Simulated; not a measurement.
A set of 12 reactions (substitution), with CCSD(T)/CBS values in kJ/mol:

```json
{"reaction": "`BSBC` + `OB(O)[TeH]` → `C[Te]B(O)O` + `BSB`", "ΔE": "36.4"}
{"reaction": "`FC[S][AlH2]` + HI → `FCI` + `[AlH2][SH]`", "ΔE": "6.3"}
{"reaction": "`C=[C]([GeH3])Br` + HCl → `C=C(Cl)Br` + GeH₄", "ΔE": "64.0"}
{"reaction": "`FC[TeH]` + `OCF` → `FCOCF` + H₂Te", "ΔE": "3.4"}
{"reaction": "`C[Si]1(Cl)CS1` + `O[Si]S` → `CS[Si]O` + `Cl[SiH]1CS1`", "ΔE": "55.5"}
{"reaction": "`C=CCCC` + `S[SiH2]Cl` → `CCS[SiH2]Cl` + `C=CC`", "ΔE": "5.4"}
{"reaction": "`CCCCCCCC#N` + `OBO` → `N#COBO` + `CCCCCCC`", "ΔE": "99.7"}
{"reaction": "`[CH3][GeH]([F])[SiH3]` + `[OH][GeH2][I]` → `C[O][GeH2][I]` + `[F][GeH2][SiH3]`", "ΔE": "104.4"}
{"reaction": "`FCC(F)(F)C(F)(F)F` + `CNBO` → `CNBOCF` + `FC(F)C(F)(F)F`", "ΔE": "24.6"}
{"reaction": "`O=C=CO` + NH₃ → `NC=C=O` + H₂O", "ΔE": "-34.4"}
{"reaction": "`N#COC=O` + CH₃SH → `CSC=O` + `N#CO`", "ΔE": "-25.5"}
{"reaction": "`CCC[SiH2]O` + `NC(N)O` → `COC(N)N` + `CC[SiH2]O`", "ΔE": "39.3"}
```

Calculated with an electronic-structure code (gas phase, PBE0-D4/def2-TZVP geometries, no zero-point term in ΔE). CCSD(T)/CBS adds triple-zeta CCSD(T) − MP2 to the extrapolated MP2 energy (def2 sets, frozen cores). This one scheme is used for every species. Functionals use def2-TZVPP. B3LYP here is the variant with VWN-RPA as its local correlation; programs differ in this. def2 core potentials past Kr. For Br, Ge, I, Te outer-core shells are correlated without core-valence functions, which leaves a few kJ/mol of doubt a bond. Scalar relativity is left out up to krypton. Each species was taken in one conformer, which may not be the lowest. Close contacts that the SMILES don't draw, and that count in the energies: Al···F 2.00 Å in `FC[S][AlH2]`.

Give the mean, mean absolute and largest difference (level minus CCSD(T)/CBS, kJ/mol) for: r2SCAN-D4, PBE0-D4, B3LYP-D4, ωB97X-V, B2PLYP, PBE, r2SCAN, MP2/def2-TZVPP, SCS-MP2/def2-TZVPP, CCSD/def2-TZVPP, CCSD(T)/def2-TZVPP, HF/def2-QZVPP, HF/CBS(def2), CCSD/CBS(def2). (Estimate.)

Computed: 
```tsv
level	mean	mean absolute	largest
r2SCAN-D4	-2.8	5.4	-13.3
PBE0-D4	-2.8	4.8	-11.2
B3LYP-D4	-4.3	6.0	-12.9
ωB97X-V	-2.2	5.6	-12.4
B2PLYP	-2.7	4.4	-8.6
PBE	-4.8	7.5	-19.1
r2SCAN	-2.9	5.5	-13.7
MP2/def2-TZVPP	0.7	1.7	5.3
SCS-MP2/def2-TZVPP	-0.8	2.5	6.8
CCSD/def2-TZVPP	0.3	4.3	-11.5
CCSD(T)/def2-TZVPP	-0.1	3.3	-9.3
HF/def2-QZVPP	-3.7	9.7	-23.2
HF/CBS(def2)	-3.7	9.7	-23.1
CCSD/CBS(def2)	0.4	1.2	3.2
```

The largest T1 diagnostic in the set is 0.017, for `N#COC=O` (customary mark 0.02).

CCSD(T)/CBS is a level of theory with its own doubt, and the functionals carry their triple-zeta basis error, so these figures describe this set and don't rank the functionals.

Wall-clock times of runs on species here (2 to 24 atoms): PBE0-D4/def2-TZVPP single point (48 runs), 0.2 to 16 s each on 2 to 5 threads, plus one NVIDIA H100 GPU for 3 of the runs; wB97X-V/def2-TZVPP single point (48 runs), 0.5 to 27 s each on 2 to 5 threads, plus one NVIDIA H100 GPU for 3 of the runs; CCSD(T)/def2-QZVPP single point (12 runs), 0.95 s to 9 min each on 2 to 4 threads, plus one NVIDIA H100 GPU for 3 of the runs; PBE0-D4/def2-TZVP vibrational analysis (37 runs), 0.8 s to 6.6 min each on 2 to 4 threads, plus one NVIDIA H100 GPU for one of the runs. They ran on various AMD EPYC, Arm Neoverse and Intel Xeon processors (where recorded). Some hosts and some GPUs were shared, and the program was a development build.
